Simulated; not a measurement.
Reactions of C₃H₇BO, SMILES `BC(O)=CC`.

Gas-phase electronic energies from the program, PBE0-D4/def2-TZVP geometries. CCSD(T)/CBS adds triple-zeta CCSD(T) − MP2 to the extrapolated MP2 energy (def2 sets, frozen cores). This one scheme is used for every species. Double bonds are as drawn, so ΔE can hold a change between cis and trans. For Ga, Ge outer-core shells are correlated without core-valence functions, which leaves a few kJ/mol of doubt a bond. Scalar relativity is left out up to krypton. Each species was taken in one conformer, which may not be the lowest.

Problem. Order these by ΔE at CCSD(T)/CBS, lowest first. (Estimate.)
A. `B/C(O)=C/C` + `N=CCl` → `B/N=C\Cl` + `C/C=C/O`
B. `B/C(O)=C/C` + `BS` → `BSB` + `C/C=C/O`
C. `B/C(O)=C/C` + `BNCC=C` → `BN(B)CC=C` + `C/C=C/O`
D. `B/C(O)=C/C` + `NC(=O)S` → `BNC(=O)S` + `C/C=C/O`
E. `B/C(O)=C/C` + `[OH][GeH2][SH]` → `C[S][GeH2][OH]` + `BC(=C)O`
F. `B/C(O)=C/C` + `C[Si](N)(O)F` → `BN[Si](C)(O)F` + `C/C=C/O`
G. `B/C(O)=C/C` + `[OH][GaH][OH]` → `C[O][GaH][OH]` + `BC(=C)O`

Solution. F (-97.1 kJ/mol), D (-87.8 kJ/mol), A (-77.6 kJ/mol), C (-60.1 kJ/mol), B (-28.7 kJ/mol), E (+34.0 kJ/mol), G (+79.4 kJ/mol).

Largest T1 diagnostic: 0.016, for `BNC(=O)S`.

Wall-clock times of runs on species here: PBE0-D4/def2-TZVP vibrational analysis (14 runs), 8 s to 6.5 min each. They ran on 2 to 4 threads of various AMD EPYC, Arm Neoverse and Intel Xeon processors (where recorded), plus one NVIDIA H100 GPU for one of the runs. Some shared hosts and GPUs; development build.
